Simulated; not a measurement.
A search over several starts for the lowest SCF solution of [Fe(1,2-C2B9H11)2]2- (C₄H₂₂B₁₈Fe²⁻) at the given spin, in a small basis.

```yaml
crystal:
  periodic: [false, false, false]
  atoms:
    - {symbol: Fe, position_ang: [-0.002591, 0.000835, 0.000072]}
    - {symbol: C, position_ang: [-1.214571, 0.574273, 1.510203]}
    - {symbol: B, position_ang: [1.502454, 0.203869, 1.444182]}
    - {symbol: B, position_ang: [0.007332, -0.014459, 3.926290]}
    - {symbol: B, position_ang: [1.062537, 1.051405, 2.968839]}
    - {symbol: B, position_ang: [-0.682108, 1.306188, 2.974533]}
    - {symbol: B, position_ang: [-0.212010, -1.521691, 2.992144]}
    - {symbol: C, position_ang: [0.221059, 1.323075, 1.509238]}
    - {symbol: B, position_ang: [-1.471810, -0.270303, 2.971018]}
    - {symbol: B, position_ang: [0.727873, -1.400072, 1.458443]}
    - {symbol: B, position_ang: [-1.030465, -1.116846, 1.445930]}
    - {symbol: B, position_ang: [1.367434, -0.697993, 2.990787]}
    - {symbol: H, position_ang: [-2.071755, 1.116035, 1.104448]}
    - {symbol: H, position_ang: [2.588510, 0.523593, 1.016415]}
    - {symbol: H, position_ang: [-0.021831, 0.042927, 5.137228]}
    - {symbol: H, position_ang: [1.763622, 1.932989, 3.409605]}
    - {symbol: H, position_ang: [-1.213767, 2.326459, 3.338664]}
    - {symbol: H, position_ang: [-0.408710, -2.578803, 3.556694]}
    - {symbol: H, position_ang: [0.267006, 2.335830, 1.102878]}
    - {symbol: H, position_ang: [-2.595355, -0.340194, 3.413491]}
    - {symbol: H, position_ang: [1.257757, -2.416418, 1.037687]}
    - {symbol: H, position_ang: [-1.915031, -1.824405, 1.019702]}
    - {symbol: H, position_ang: [2.347612, -1.141506, 3.554157]}
    - {symbol: C, position_ang: [-0.223099, -1.322416, -1.508542]}
    - {symbol: B, position_ang: [1.026498, 1.118808, -1.443784]}
    - {symbol: B, position_ang: [-0.002396, 0.012868, -3.926122]}
    - {symbol: B, position_ang: [1.473393, 0.270694, -2.965953]}
    - {symbol: B, position_ang: [0.684856, -1.306376, -2.970538]}
    - {symbol: B, position_ang: [-1.366280, 0.696549, -2.996198]}
    - {symbol: C, position_ang: [1.212414, -0.572730, -1.505944]}
    - {symbol: B, position_ang: [-1.060070, -1.052565, -2.971040]}
    - {symbol: B, position_ang: [-0.732003, 1.400351, -1.462059]}
    - {symbol: B, position_ang: [-1.505219, -0.203776, -1.448446]}
    - {symbol: B, position_ang: [0.212658, 1.521256, -2.993024]}
    - {symbol: H, position_ang: [-0.269666, -2.334783, -1.101300]}
    - {symbol: H, position_ang: [1.909110, 1.827566, -1.015547]}
    - {symbol: H, position_ang: [0.030232, -0.045488, -5.136908]}
    - {symbol: H, position_ang: [2.598483, 0.340955, -3.404363]}
    - {symbol: H, position_ang: [1.218564, -2.326629, -3.331695]}
    - {symbol: H, position_ang: [-2.344663, 1.138750, -3.563861]}
    - {symbol: H, position_ang: [2.068730, -1.113489, -1.097042]}
    - {symbol: H, position_ang: [-1.759014, -1.935130, -3.413266]}
    - {symbol: H, position_ang: [-1.263715, 2.417171, -1.044882]}
    - {symbol: H, position_ang: [-2.592377, -0.524286, -1.024031]}
    - {symbol: H, position_ang: [0.410371, 2.577903, -3.558145]}
basis:
  gaussian: {orbitals: def2-SVP, fitting: {mean_field: def2-universal-jkfit}, initial_orbitals: start.molden}
total_charge: -2
hamiltonian: {xc: pbe, dispersion: d4}
output: {orbitals: {seedname: orbitals}}
```

The file start.molden holds the orbitals of an earlier run on this structure, at another level or in another basis.

```sh
$ dft run in.yaml --threads 2 --pin off --events-out ev --progress --plain --max-ram 22528MiB --backend cuda --devices 0, --max-vram 18GiB
```

Output, abridged:

```
Functional definition: PBE
2310 factors; integrals over basis functions are off by at most 2.1e-1 eV
mean field evaluation 1: about -51031.2665 eV, gradient 1.2e1 eV
mean field evaluation 2: about -51031.5285 eV, gradient 2.6e-1 eV
mean field evaluation 4: about -51031.5288 eV, gradient 2.5e-3 eV
mean field evaluation 8: about -50987.1490 eV, gradient 1.6e2 eV
mean field evaluation 16: about -51031.5282 eV, gradient 7.4e-1 eV
mean field -51031.52879298 eV, -1875.3740927296 hartree, gradient 1.4e-5 eV, S^2 0.000000; 1 other end points of the search recorded, 0 dependent functions left out
reference -51031.52888493 eV, -1875.3740961084 hartree; 82, 82 occupied and 367, 367 virtual orbitals, 2310 factors
Total energy: -51034.19068909 eV, -1875.4719156074 hartree
```

Run time 7 s (2 threads of AMD EPYC 7R13 on a shared host and a share (18 GiB) of an NVIDIA H100 80GB HBM3).

Single mean-field runs in def2-SVP are fitted with def2-universal-jkfit. A multiply charged anion in the gas phase is held together partly by the finite basis. Removing one electron lowers the energy by 0.21 eV at PBE0-D4/def2-TZVP, so it isn't bound. The restricted singlet is unstable towards broken spin symmetry in Hartree–Fock (as tested in another run); at PBE-D4/def2-SVP this wasn't settled. The highest occupied level of the charge -2 singlet lies above zero (up to 2.19 eV). Energy differences disagree on whether the electron is bound (positive means bound): -0.08 eV (vertical, against the charge -1 doublet, at LC-ωPBE (ω = 0.30 bohr⁻¹)/def2-SVP), but 0.07 eV at PBE-D4/def2-TZVP.
